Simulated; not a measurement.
Reactions of `CC[N](C)[AlH2]`.

Calculated with an electronic-structure code (gas phase, PBE0-D4/def2-TZVP geometries, no zero-point term in ΔE). CCSD(T)/CBS is the MP2 limit (def2-TZVPP, def2-QZVPP) plus CCSD(T) − MP2 in def2-TZVPP, frozen cores. This one scheme is used for every species, atoms too. Functionals use def2-TZVPP. No spin–orbit coupling; open shells (•) take unrestricted orbitals. Spin–orbit coupling would lower the free atoms: a little for Al, C. Bonds to Ti are less sure, by a few kJ/mol each and by 10 to 20 or more in all where they break to atoms, as the def2 sets lack core-valence functions. Scalar relativity is left out up to krypton. Each species was taken in one conformer, which may not be the lowest.

```json
{"reaction": "`CC[N](C)[AlH2]` → `[CH2]` (triplet) + `CC[NH][AlH2]`", "PBE-D4 (kcal/mol)": "98.1", "CCSD(T)/CBS(def2) (kcal/mol)": "95.9"}
{"reaction": "`CC[N](C)[AlH2]` + `C=COC` → `C=COCCC` + `C[NH][AlH2]`", "PBE-D4 (kcal/mol)": "-7.7", "CCSD(T)/CBS(def2) (kcal/mol)": "-9.0"}
{"reaction": "`CC[N](C)[AlH2]` → `C[CH]([AlH2])CN`", "PBE-D4 (kcal/mol)": "21.5", "CCSD(T)/CBS(def2) (kcal/mol)": "21.6"}
{"reaction": "`CC[N](C)[AlH2]` + `CBCN` → `CBC(C)N` + `CC[NH][AlH2]`", "PBE-D4 (kcal/mol)": "-7.7", "CCSD(T)/CBS(def2) (kcal/mol)": "-9.2"}
{"reaction": "`CC[N](C)[AlH2]` + `BBO` → `BB[O][AlH2]` + `CCNC`", "PBE-D4 (kcal/mol)": "-8.9", "CCSD(T)/CBS(def2) (kcal/mol)": "-10.9"}
{"reaction": "`CC[N](C)[AlH2]` → `CN(C)[CH2][AlH2]`", "PBE-D4 (kcal/mol)": "31.0", "CCSD(T)/CBS(def2) (kcal/mol)": "32.4"}
{"reaction": "`CC[N](C)[AlH2]` → `C[NH][AlH2]` + `C=C`", "PBE-D4 (kcal/mol)": "22.1", "CCSD(T)/CBS(def2) (kcal/mol)": "19.4"}
{"reaction": "`CC[N](C)[AlH2]` → Al• + 3 C• + 10 H• + N•", "PBE-D4 (kcal/mol)": "1306.5", "CCSD(T)/CBS(def2) (kcal/mol)": "1289.7"}
{"reaction": "`CC[N](C)[AlH2]` + `[OH][Ti]([SH])([Cl])[Cl]` → `C[S][Ti]([OH])([Cl])[Cl]` + `C[N](C)[AlH2]`", "PBE-D4 (kcal/mol)": "1.5", "CCSD(T)/CBS(def2) (kcal/mol)": "2.0"}
{"reaction": "`CC[N](C)[AlH2]` + `N=CO` → `N=C[O][AlH2]` + `CCNC`", "PBE-D4 (kcal/mol)": "-4.5", "CCSD(T)/CBS(def2) (kcal/mol)": "-6.9"}
```

Largest T1 diagnostic: 0.026, for `[OH][Ti]([SH])([Cl])[Cl]`, so its coupled-cluster energy is less sure.

Wall-clock times of runs on species here (3 to 16 atoms): PBE-D4/def2-TZVPP single point (19 runs), 0.5 to 10 s each on 2 to 4 threads, plus one NVIDIA H100 GPU for 2 of the runs; CCSD(T)/def2-QZVPP single point (4 runs), 5.5 s to 9.2 min each on 2 threads, plus one NVIDIA H100 GPU for 2 of the runs; PBE0-D4/def2-TZVP relaxation (19 runs), 2.4 s to 1.9 min each on 2 to 4 threads, plus one NVIDIA H100 GPU for 2 of the runs; PBE0-D4/def2-TZVP vibrational analysis (15 runs), 1.9 s to 5.3 min each on 2 to 4 threads. They ran on various AMD EPYC, Arm Neoverse and Intel Xeon processors (where recorded). Some hosts and some GPUs were shared, and the program was a development build.
